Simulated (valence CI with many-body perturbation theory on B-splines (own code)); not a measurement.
# Md⁶⁰⁺: E2, M1 decay

Calculated by relativistic CI+MBPT: five valence electrons over a frozen Dirac-Fock core [Kr], radial functions for each j: 7 s, 7 p, 8 d, 6 f, 4 g, 1 h, with the one-electron correlation potential Σ1, the two-electron term Σ2, the three-electron term Σ3, Breit, model QED; selected CI, second order for the rest (own B-spline code, finite nucleus).

The last digits are not significant, and no measured levels were compared; by estimate large intervals hold to a few tenths of a per cent, small ones and those within an open d or f shell to about a per cent. The list stops below the first excitations out of the core. Only levels of the ground parity were solved; by the run's estimate the other parity begins above the list, which can be wrong where configurations are misplaced.

Lines 51 to 80 of 80 in falling wavelength, among levels below 214.89 eV, chosen from the decays that carry over 1 % of a level's rate. Wavelengths and rates use the calculated energies. Electric multipoles are in the length gauge, E1 and E2 with the static RPA response of the core. Weak lines are less certain than strong ones. Lines between different terms over intervals too small for the method are left out, as are lines whose strength nearly cancels. The highest levels of a list are the least certain.

Levels are named by their leading jj configuration (3d3/2^4 stands for four electrons in 3d with j = 3/2), which in mixed levels can hold well under half, so a name can repeat and another be missing. Letters in brackets count levels of one name in rising energy.

```
λ vac (Å)                        Upper                        Lower  Type   A (s⁻¹)  Branch %
    127.1  (4d3/2^2 4d5/2^3) J=9/2 [b]     (4d3/2^3 4d5/2^2) J=11/2    M1  1.78e+06      18.6
    126.3  (4d3/2^2 4d5/2^3) J=3/2 [c]  (4d3/2^3 4d5/2^2) J=3/2 [b]    M1  1.39e+06      49.5
    126.2  (4d3/2^3 4d5/2^2) J=5/2 [b]        (4d3/2^4 4d5/2) J=5/2    M1  7.97e+04      73.2
    126.2  (4d3/2^3 4d5/2^2) J=5/2 [b]        (4d3/2^4 4d5/2) J=5/2    E2  2.16e+04      19.9
    125.8  (4d3/2^2 4d5/2^3) J=7/2 [c]  (4d3/2^3 4d5/2^2) J=5/2 [b]    M1  8.72e+05      17.4
    125.3  (4d3/2^2 4d5/2^3) J=9/2 [b]  (4d3/2^3 4d5/2^2) J=7/2 [a]    M1  1.39e+06      14.5
    124.1  (4d3/2^2 4d5/2^3) J=3/2 [b]  (4d3/2^3 4d5/2^2) J=3/2 [a]    M1  8.19e+05      20.1
    124.0  (4d3/2^2 4d5/2^3) J=5/2 [c]  (4d3/2^3 4d5/2^2) J=3/2 [a]    M1  1.53e+06      14.3
    123.7  (4d3/2^2 4d5/2^3) J=7/2 [b]  (4d3/2^3 4d5/2^2) J=7/2 [a]    M1  1.22e+05       3.9
    123.2  (4d3/2^3 4d5/2^2) J=7/2 [b]        (4d3/2^4 4d5/2) J=5/2    M1  1.63e+05      99.3
    122.8  (4d3/2^2 4d5/2^3) J=7/2 [c]      (4d3/2^3 4d5/2^2) J=9/2    M1  1.96e+06      39.2
    122.6  (4d3/2^2 4d5/2^3) J=5/2 [c]  (4d3/2^3 4d5/2^2) J=7/2 [a]    M1  3.07e+06      28.6
    122.5      (4d3/2^3 4d5/2^2) J=1/2        (4d3/2^4 4d5/2) J=5/2    E2  1.74e+04      76.0
    122.4  (4d3/2^2 4d5/2^3) J=5/2 [d]  (4d3/2^3 4d5/2^2) J=3/2 [b]    M1  2.14e+06      51.3
    122.2  (4d3/2^2 4d5/2^3) J=9/2 [c]  (4d3/2^3 4d5/2^2) J=7/2 [b]    M1  2.15e+06      80.0
    122.0  (4d3/2^2 4d5/2^3) J=3/2 [a]  (4d3/2^3 4d5/2^2) J=5/2 [a]    M1  3.81e+06      24.8
    119.4  (4d3/2^2 4d5/2^3) J=1/2 [b]  (4d3/2^3 4d5/2^2) J=3/2 [a]    M1  3.01e+06      41.7
    115.0  (4d3/2^2 4d5/2^3) J=3/2 [b]  (4d3/2^3 4d5/2^2) J=5/2 [a]    M1  1.23e+05       3.0
    113.6  (4d3/2^2 4d5/2^3) J=3/2 [c]      (4d3/2^3 4d5/2^2) J=1/2    M1  9.18e+05      32.8
    113.4  (4d3/2^2 4d5/2^3) J=9/2 [c]     (4d3/2^3 4d5/2^2) J=11/2    M1  3.87e+05      14.4
    112.0  (4d3/2^2 4d5/2^3) J=9/2 [c]  (4d3/2^3 4d5/2^2) J=7/2 [a]    M1  1.16e+05       4.3
    110.6  (4d3/2^2 4d5/2^3) J=3/2 [c]  (4d3/2^3 4d5/2^2) J=5/2 [b]    M1  4.14e+05      14.8
    110.5  (4d3/2^3 4d5/2^2) J=3/2 [b]        (4d3/2^4 4d5/2) J=5/2    M1  4.52e+05      94.5
    110.5  (4d3/2^3 4d5/2^2) J=3/2 [b]        (4d3/2^4 4d5/2) J=5/2    E2  1.42e+04       3.0
    110.4  (4d3/2^2 4d5/2^3) J=7/2 [c]  (4d3/2^3 4d5/2^2) J=5/2 [a]    M1  6.34e+04       1.3
    109.9  (4d3/2^2 4d5/2^3) J=5/2 [d]  (4d3/2^3 4d5/2^2) J=7/2 [b]    M1  3.66e+05       8.8
    107.7  (4d3/2^2 4d5/2^3) J=5/2 [d]  (4d3/2^3 4d5/2^2) J=5/2 [b]    M1  4.98e+04       1.2
    102.5  (4d3/2^2 4d5/2^3) J=5/2 [d]  (4d3/2^3 4d5/2^2) J=3/2 [a]    M1  5.13e+05      12.3
    101.6  (4d3/2^2 4d5/2^3) J=5/2 [d]  (4d3/2^3 4d5/2^2) J=7/2 [a]    M1  5.72e+05      13.7
    96.24  (4d3/2^2 4d5/2^3) J=5/2 [d]  (4d3/2^3 4d5/2^2) J=5/2 [a]    M1  4.47e+05      10.7
```

Time and hardware: the calculation behind this took 2.7 min of wall time on one thread of Intel Xeon 6975P-C (Granite Rapids). The host was shared, so the time is rough.
